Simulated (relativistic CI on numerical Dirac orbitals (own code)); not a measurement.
## Line list: Forbidden lines, Rf30+

These numbers are calculated, not measured: Dirac-Coulomb-Breit CI, KLI orbitals optimised for each configuration, model QED, unscaled Slater integrals (own radial code, finite nucleus).

Configuration list (outside the closed core [Kr] 4d10 4f14): 5s²5p⁶5d⁶, 5s²5p⁶5d⁵5f, 5s²5p⁵5d⁷, 5s²5p⁴5d⁸, 5s²5p⁶5d⁵6s, 5s²5p⁶5d⁵5g, 5s5p⁶5d⁷, 5s²5p⁶5d⁵6p, 5s²5p⁶5d⁴5f6s, 5s²5p⁶5d⁴6s², 5p⁶5d⁸, 5s²5p⁶5d⁵6d, 5s²5p⁶5d⁵7s, 5s5p⁶5d⁶6s, 5s5p⁶5d⁵6s², 5p⁶5d⁷6s. Levels of other configurations are missing.

| λ vac (Å) | Lower | Upper | Type | A (s⁻¹) | gf | Branching (%) |
| --- | --- | --- | --- | --- | --- | --- |
| 465.78 | 5s²5p⁶5d⁶ ³F4 [1] | 5s²5p⁶5d⁶ ³D3 [10] | M1 | 3.90e+04 | 8.88e-06 | 74.0 |
| 467.15 | 5s²5p⁶5d⁶ ³G5 [7] | 5s²5p⁶5d⁶ ¹G4 [24] | M1 | 7.52e+04 | 2.21e-05 | 66.4 |
| 478.73 | 5s²5p⁶5d⁶ ⁵D3 [4] | 5s²5p⁶5d⁶ ⁵D3 [19] | M1 | 9.03e+04 | 2.17e-05 | 41.8 |
| 489.56 | 5s²5p⁶5d⁶ ⁵D4 [5] | 5s²5p⁶5d⁶ ⁵D3 [19] | M1 | 7.52e+04 | 1.89e-05 | 34.9 |
| 495.85 | 5s²5p⁶5d⁶ ³G5 [7] | 5s²5p⁶5d⁶ ¹I6 [21] | M1 | 2.40e+04 | 1.15e-05 | 30.2 |
| 500.52 | 5s²5p⁶5d⁶ ⁵D4 [5] | 5s²5p⁶5d⁶ ³H4 [18] | M1 | 1.84e+05 | 6.21e-05 | 79.8 |
| 503.39 | 5s²5p⁶5d⁶ ³F4 [1] | 5s²5p⁶5d⁶ ³G5 [7] | M1 | 2.74e+04 | 1.14e-05 | 98.8 |
| 503.41 | 5s²5p⁶5d⁶ ³H6 [8] | 5s²5p⁶5d⁶ ¹I6 [21] | M1 | 5.52e+04 | 2.72e-05 | 69.4 |
| 513.89 | 5s²5p⁶5d⁶ ³P2 [2] | 5s²5p⁶5d⁶ ³F2 [9] | M1 | 8.09e+04 | 1.60e-05 | 99.6 |
| 524.93 | 5s²5p⁶5d⁶ ³G5 [7] | 5s²5p⁶5d⁶ ³H5 [20] | M1 | 3.63e+04 | 1.65e-05 | 27.6 |
| 533.42 | 5s²5p⁶5d⁶ ³H6 [8] | 5s²5p⁶5d⁶ ³H5 [20] | M1 | 7.03e+04 | 3.30e-05 | 53.5 |
| 535.26 | 5s²5p⁶5d⁶ ⁵D3 [4] | 5s²5p⁶5d⁶ ⁵D2 [16] | M1 | 2.13e+05 | 4.58e-05 | 74.4 |
| 536.89 | 5s²5p⁶5d⁶ ³D3 [10] | 5s²5p⁶5d⁶ ³F3 [22] | M1 | 5.91e+04 | 1.79e-05 | 40.1 |
| 547.44 | 5s²5p⁶5d⁶ ⁵D1 [6] | 5s²5p⁶5d⁶ ⁵D0 [17] | M1 | 3.11e+05 | 1.40e-05 | 97.7 |
| 560.23 | 5s²5p⁶5d⁶ ³G5 [7] | 5s²5p⁶5d⁶ ³H4 [18] | M1 | 3.25e+04 | 1.38e-05 | 14.1 |
| 563.83 | 5s²5p⁶5d⁶ ³F4 [1] | 5s²5p⁶5d⁶ ⁵D4 [5] | M1 | 1.21e+05 | 5.18e-05 | 100.0 |
| 564.92 | 5s²5p⁶5d⁶ ⁵D1 [6] | 5s²5p⁶5d⁶ ⁵D2 [16] | M1 | 6.66e+04 | 1.59e-05 | 23.2 |
| 578.91 | 5s²5p⁶5d⁶ ³F4 [1] | 5s²5p⁶5d⁶ ⁵D3 [4] | M1 | 9.90e+04 | 3.48e-05 | 74.1 |
| 599.13 | 5s²5p⁶5d⁶ ³P2 [2] | 5s²5p⁶5d⁶ ⁵D1 [6] | M1 | 1.33e+05 | 2.15e-05 | 88.2 |
| 636.54 | 5s²5p⁶5d⁶ ³P2 [2] | 5s²5p⁶5d⁶ ⁵D3 [4] | M1 | 3.45e+04 | 1.47e-05 | 25.8 |

Terms are leading LS components. Brackets give the number of a level in order of energy, since labels repeat. The list gives strong lines, with weight on those to low levels, among the lowest 200 of 2842 levels, so that lines to higher ones, which can be the strongest, are missing. Levels whose partners in the same complex of configurations lie outside the list can be far off, and so can their lines. Rates are taken at the computed energies, electric ones in the length gauge.

At this charge energies of transitions that change n are usually good to better than 1 %, and those within a shell (Δn = 0) to a few per cent. Terms inside the open d or f shell come out 10 to 20 % too wide with unscaled integrals.

LS names give the leading component of a level, which can be under half, so a name can repeat, a term be missing and a line seem to break the LS rules.

Timing: the calculation behind this took 2.8 s on one thread (processor not recorded).
